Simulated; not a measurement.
**Worked example: the barrier**

An elementary step of C2H10SSi, closed shell (C₂H₈Si (CC[SiH3]) + H₂S → SiH₄S ([SiH3][SH]) + C₂H₆ (CC); bonds formed: Si1–S8, C2–H7; bonds broken: Si1–C2, H7–S8). “Start” is the structure reached by relaxing down from the saddle towards the reactants; PBE0-D4/def2-TZVP structures. The saddle:

```
atom    x (Å)    y (Å)    z (Å)
 Si1   0.0170   0.1030   1.3887
  C2   0.4959  -0.2073  -0.6953
  C3  -0.5500  -1.1850  -1.1926
  H4   1.0387   0.7250   2.2596
  H5  -1.4290   0.1059   1.6998
  H6   0.3596  -1.3620   1.4948
  H7   0.0607   0.9071  -0.1735
  S8  -0.5028   2.4668   0.5573
  H9   0.7613   0.5058  -1.4890
 H10   1.4410  -0.6664  -0.3952
 H11  -0.7757  -1.9452  -0.4422
 H12  -1.4769  -0.6638  -1.4417
 H13  -0.2033  -1.6975  -2.0926
 H14   0.7634   2.9135   0.5220
```

Basis: def2-TZVPP and def2-QZVPP; cores frozen in the correlated methods.

Energies in eV:

| quantity | saddle | start |
| --- | --- | --- |
| Hartree–Fock, triple zeta (X = 3) | -20897.10658 | -20900.31137 |
| Hartree–Fock, quadruple zeta (X = 4) | -20897.78194 | -20900.98025 |
| MP2 correlation, X = 3 | -19.57118 | -18.69726 |
| MP2 correlation, X = 4 | -20.91758 | -20.00392 |
| CCSD(T) correlation, X = 3 | -22.17807 | -21.43108 |

Task: Work out the barrier at the basis limit: extrapolate Hartree–Fock as E(X) = E∞ + A exp(−7.88 √X) and the MP2 correlation as E(X) = E∞ + B X^−2.97 (the exponents that Neese and Valeev fitted for def2-TZVPP and QZVPP), then add CCSD(T) − MP2 in triple zeta.

Result: Each step is linear, so take the differences first (saddle − start): Hartree–Fock 3.20479 (X = 3) and 3.19831 (X = 4); MP2 correlation -0.87392 and -0.91366; CCSD(T) correlation -0.74699.
Two points give E∞ = E(4) + w [E(4) − E(3)], with w = 1/(exp(7.88 (2 − √3)) − 1) = 0.1377 for Hartree–Fock and w = 1/((4/3)^2.97 − 1) = 0.7407 for the correlation.
Hartree–Fock: 3.19831 + 0.1377 × (-0.00648) = 3.1974 eV.
MP2 correlation: -0.91366 + 0.7407 × (-0.03974) = -0.9431 eV.
CCSD(T) − MP2: -0.74699 − (-0.87392) = 0.1269 eV.
Sum: 3.1974 + (-0.9431) + 0.1269 = 2.3812 eV, or 54.91 kcal/mol. Plain CCSD(T) in triple zeta gives 2.4578 eV, so the larger basis shifts the result by -0.0766 eV.

T1 diagnostic: at most 0.012.

Labels in which every atom is bracketed show which atoms are joined, not bond orders.

For scale, one of the runs: CCSD(T)/def2-TZVPP, 286 basis functions, launched by `dft run in.yaml --threads 8 --pin off --events-out ev --progress --plain --max-ram 19148MiB`. Time: 25 s of wall clock on 8 CPU threads of an Intel Xeon 6975P-C; the host was shared. Peak host memory: 8.9 GiB.
